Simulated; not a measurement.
Calculated with an electronic-structure code (gas phase, PBE0-D4/def2-TZVP geometries, no zero-point term in ΔE). CCSD(T)/CBS adds triple-zeta CCSD(T) − MP2 to the extrapolated MP2 energy (def2 sets, frozen cores). Functionals use def2-TZVPP. B3LYP here is the variant with VWN-RPA as its local correlation; programs differ in this. def2 core potentials past Kr. For In outer-core shells are correlated without core-valence functions, which leaves a few kJ/mol of doubt a bond. Scalar relativity is left out up to krypton. One conformer a species, not always the lowest.

Reaction (cleavage of the In–Zn bond): `[OH][InH][ZnH]` + CH₃NH₂ → `C[NH][InH][OH]` + `[ZnH2]`

| level | ΔE (eV) |
| --- | --- |
| B3LYP-D4 | 0.71 |
| HF/def2-TZVPP | 0.82 |
| MP2/def2-TZVPP | 0.58 |
| HF/CBS(def2) | 0.81 |

Q: What does CCSD(T)/CBS give? (Estimate.)

A: The calculation gave: +0.65 eV. The listed levels differ from it by 0.06, 0.17, -0.07, 0.16 eV.

Largest T1 diagnostic among the species: 0.017.

The D4 term adds −0.07 eV with B3LYP and −0.04 eV with PBE0; it sums over pairs of atoms, weighted by their polarisabilities, and B3LYP, whose exchange is more repulsive, gets the larger term. In def2-TZVPP, CCSD(T) changes the Hartree–Fock value by −0.22 eV (the triples alone add −0.04 eV) and MP2 by −0.24 eV.

Wall-clock times of runs on species here (3 to 10 atoms): PBE0-D4/def2-TZVPP single point (4 runs), 0.75 to 4.3 s each; CCSD(T)/def2-TZVPP single point (2 runs), 7 s to 4 min each. They ran on 2 to 4 threads of Arm Neoverse N1 or Arm Neoverse V1 (where recorded). Some hosts were shared, and the program was a development build.
